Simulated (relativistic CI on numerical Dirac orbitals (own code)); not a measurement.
## Electric-dipole lines of Bk62+

Method of calculation: Dirac-Coulomb-Breit CI, KLI orbitals optimised for each configuration, model QED (radiative potential, 1s self-energy scaled to tabulated hydrogen-like ionisation energies), unscaled Slater integrals (own radial code, finite nucleus).

CI space (outside the closed core [Ar] 3d10): 4s2.4p5, 4s2.4p4.4d, 4s.4p6, 4s2.4p4.4f, 4s.4p5.4d, 4s.4p5.4f, 4s2.4p3.4d.4f, 4s.4p4.4d2, 4p6.4d, 4p6.4f, 4s.4p4.4f2, 4p5.4d2, 4p4.4d3, 4p4.4d2.4f. Double excitations out of closed p, d and f shells are left out; levels of such configurations are missing from the list, as are those of other unlisted configurations, and high levels can miss mixing partners.

```
λ vac (Å)                     Lower                        Upper   A (s⁻¹)  E lower (10³ cm⁻¹)  E upper (10³ cm⁻¹)
   18.417       4s2.4p5 2P°_3/2 [1]       4s2.4p4.4d 2P_1/2 [33]  1.86e+13                 0.0              5429.8
   18.468       4s2.4p5 2P°_3/2 [1]       4s2.4p4.4d 2P_3/2 [32]  1.19e+13                 0.0              5414.9
   18.508       4s2.4p5 2P°_3/2 [1]       4s2.4p4.4d 2D_5/2 [31]  1.18e+13                 0.0              5402.9
   20.155     4s2.4p4.4d 4D_3/2 [2]       4s.4p5.4d 2P°_1/2 [54]  5.67e+12              1868.7              6830.2
   20.198     4s2.4p4.4d 2F_7/2 [7]       4s.4p5.4d 2F°_7/2 [87]  2.40e+12              2532.6              7483.6
   20.245     4s2.4p4.4d 4D_5/2 [3]       4s.4p5.4d 2D°_3/2 [56]  5.46e+12              1909.6              6849.1
   20.255     4s2.4p4.4d 4F_9/2 [8]       4s.4p5.4d 2F°_7/2 [87]  5.98e+12              2546.6              7483.6
   20.355     4s2.4p4.4d 2F_7/2 [5]       4s.4p5.4d 2F°_5/2 [55]  7.68e+12              1927.2              6840.0
   20.643    4s2.4p4.4d 2D_5/2 [12]      4s.4p5.4d 2P°_3/2 [104]  7.46e+12              2819.7              7663.8
   20.699    4s2.4p4.4d 2D_5/2 [10]       4s.4p5.4d 2D°_5/2 [92]  6.45e+12              2704.8              7536.0
   20.789     4s2.4p4.4d 2D_3/2 [6]       4s.4p5.4d 2D°_3/2 [56]  4.77e+12              2038.8              6849.1
   20.828     4s2.4p4.4d 2D_3/2 [6]       4s.4p5.4d 2F°_5/2 [55]  3.19e+12              2038.8              6840.0
   20.965     4s2.4p4.4d 2F_7/2 [7]       4s.4p5.4d 2D°_5/2 [81]  4.48e+12              2532.6              7302.5
   21.059     4s2.4p4.4d 4D_5/2 [3]       4s.4p5.4d 4D°_5/2 [44]  3.67e+12              1909.6              6658.0
   21.098     4s2.4p4.4d 2F_7/2 [5]       4s.4p5.4d 4F°_7/2 [45]  4.34e+12              1927.2              6667.0
   21.376       4s2.4p5 2P°_3/2 [1]           4s.4p6 2S_1/2 [14]  5.14e+12                 0.0              4678.2
   21.405     4s2.4p4.4d 4F_9/2 [8]       4s.4p5.4d 4F°_9/2 [80]  3.96e+12              2546.6              7218.5
   33.494        4s.4p6 2S_1/2 [14]      4s.4p5.4d 2P°_3/2 [104]  2.24e+12              4678.2              7663.8
   33.746     4s2.4p4.4d 2F_7/2 [5]      4s2.4p4.4f 2G°_9/2 [19]  1.03e+12              1927.2              4890.5
   33.749     4s2.4p4.4d 4D_5/2 [3]      4s2.4p4.4f 4F°_7/2 [17]  7.22e+11              1909.6              4872.6
   35.220      4s2.4p5 2P°_1/2 [13]       4s2.4p4.4d 2D_3/2 [40]  2.73e+12              3283.6              6122.9
   35.462   4s2.4p4.4f 2F°_7/2 [25]   4s2.4p3.4d.4f 2G_9/2 [126]  1.34e+12              5137.0              7957.0
   35.465       4s2.4p5 2P°_3/2 [1]       4s2.4p4.4d 2D_5/2 [12]  2.41e+12                 0.0              2819.7
   35.510   4s2.4p4.4f 2G°_9/2 [19]  4s2.4p3.4d.4f 2H_11/2 [108]  1.54e+12              4890.5              7706.6
   35.546   4s2.4p4.4f 4F°_7/2 [17]   4s2.4p3.4d.4f 4F_9/2 [105]  9.03e+11              4872.6              7685.8
   35.622   4s2.4p4.4f 2G°_9/2 [21]  4s2.4p3.4d.4f 4G_11/2 [120]  9.49e+11              5054.3              7861.6
   35.941  4s2.4p4.4f 4G°_11/2 [22]  4s2.4p3.4d.4f 4H_13/2 [119]  1.51e+12              5067.7              7850.0
   36.027       4s2.4p5 2P°_3/2 [1]       4s2.4p4.4d 2P_3/2 [11]  1.75e+12                 0.0              2775.7
   39.655     4s2.4p4.4d 2F_7/2 [7]      4s2.4p4.4f 2G°_9/2 [21]  5.84e+11              2532.6              5054.3
   39.665     4s2.4p4.4d 4F_9/2 [8]     4s2.4p4.4f 4G°_11/2 [22]  6.98e+11              2546.6              5067.7
```

Terms are leading LS components. Brackets give the number of a level in order of energy, since labels repeat. The list gives strong lines, with weight on those to low levels, without lines whose two gauges differ by over a factor of 2.5, among the lowest 200 of 2463 levels, so that lines to higher ones, which can be the strongest, are missing. Levels whose partners in the same complex of configurations lie outside the list can be far off, and so can their lines. Rates are taken at the computed energies, electric ones in the length gauge.

At this charge energies of transitions that change n are usually good to better than 1 %, and those within a shell (Δn = 0) to a few per cent.

LS names give the leading component of a level, which can be under half, so a name can repeat, a term be missing and a line seem to break the LS rules.

Cost: the run behind this needed 2.3 s of wall time on one thread of Intel Xeon Platinum 8259CL (Skylake/Cascade Lake). The host was shared with other jobs.
